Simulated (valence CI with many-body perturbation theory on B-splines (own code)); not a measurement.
Values are calculated unless marked as measured or tabulated.
From CI to CI+MBPT in Bk LVIII

Level of theory: valence CI with perturbative core correlation (CI+MBPT): four valence electrons over a frozen Dirac-Fock core [Kr], radial functions for each j: 9 s, 9 p, 10 d, 8 f, 5 g, 3 h, 1 i, with the one-electron correlation potential Σ1 (screened to all orders), the two-electron term Σ2, the three-electron term Σ3, Breit, model QED; selected single and double excitations, second order for the rest (own B-spline code, finite nucleus).

No measured spectrum was set against this ion. As an estimate, large intervals hold to a few tenths of a per cent, small ones and those within an open d or f shell to about a per cent. The list stops below the first excitations out of the core. Only levels of the ground parity were solved; by the run's estimate the other parity begins above the list, which can be wrong where configurations are misplaced.

Each rung adds one term. CI alone is the Dirac-Coulomb CI over the frozen core; QED comes last and gives the full result, which names the levels. Energies are above (4d3/2^4) J=0 on the same rung, in cm⁻¹.

Levels are named by their leading jj configuration (3d3/2^4 stands for four electrons in 3d with j = 3/2), which in mixed levels can hold well under half, so a name can repeat and another be missing. Letters in brackets count levels of one name in rising energy.

```csv
Level,CI alone,Σ1,Σ2,Σ3,Breit,QED,Full
(4d3/2^3 4d5/2) J=1,578903,+1621,+1352,+636,-10165,+1440,573786
(4d3/2^3 4d5/2) J=4,644878,+1645,-1936,-285,-13421,+1441,632323
(4d3/2^3 4d5/2) J=2,658341,+1653,-1252,+3,-11599,+1455,648601
(4d3/2^3 4d5/2) J=3,673344,+1656,-2368,-371,-11851,+1450,661860
(4d3/2^2 4d5/2^2) J=2 [a],1197620,+3229,+1973,+623,-20476,+2867,1185840
(4d3/2^2 4d5/2^2) J=0 [a],1198990,+3237,+3365,-143,-19751,+2879,1188580
(4d3/2^2 4d5/2^2) J=4 [a],1221300,+3260,+396,+347,-22990,+2885,1205200
(4d3/2^2 4d5/2^2) J=3 [a],1227010,+3260,+273,+9,-21717,+2884,1211720
(4d3/2^2 4d5/2^2) J=5,1251100,+3272,-1832,-169,-24594,+2878,1230660
(4d3/2^2 4d5/2^2) J=6,1271180,+3286,-3198,-98,-26744,+2880,1247300
(4d3/2^2 4d5/2^2) J=1,1269030,+3266,+181,-228,-21008,+2888,1254130
(4d3/2^2 4d5/2^2) J=3 [b],1282920,+3261,-1350,-421,-22473,+2874,1264810
(4d3/2^2 4d5/2^2) J=4 [b],1293570,+3277,-1832,-1220,-24078,+2886,1272600
(4d3/2^2 4d5/2^2) J=2 [b],1296660,+3267,-941,-399,-22322,+2884,1279150
(4d3/2^2 4d5/2^2) J=2 [c],1350990,+3256,+1398,-934,-20848,+2883,1336740
(4d3/2^2 4d5/2^2) J=4 [c],1379820,+3276,-2954,-1031,-22472,+2889,1359530
(4d3/2^2 4d5/2^2) J=2 [d],1439450,+3290,-2267,-1941,-20815,+2900,1420620
(4d3/2^2 4d5/2^2) J=0 [b],1517490,+3297,-568,-2393,-19234,+2916,1501510
```

The middle columns are the shifts that each term adds.

How does the ionisation energy move along the ladder, and which term matters most?

CI alone 3628.9, + Σ1 3632.0, + Σ2 3634.9, + Σ3 3634.9, + Breit 3631.3, + QED 3631.5 eV. The largest step is Breit, -3.6 eV. NIST lists 3630 ± 6 eV (theoretical).

Run time: the calculation behind this needed 1.7 min of wall time on one thread of Arm Neoverse V2. The host was shared with other jobs.
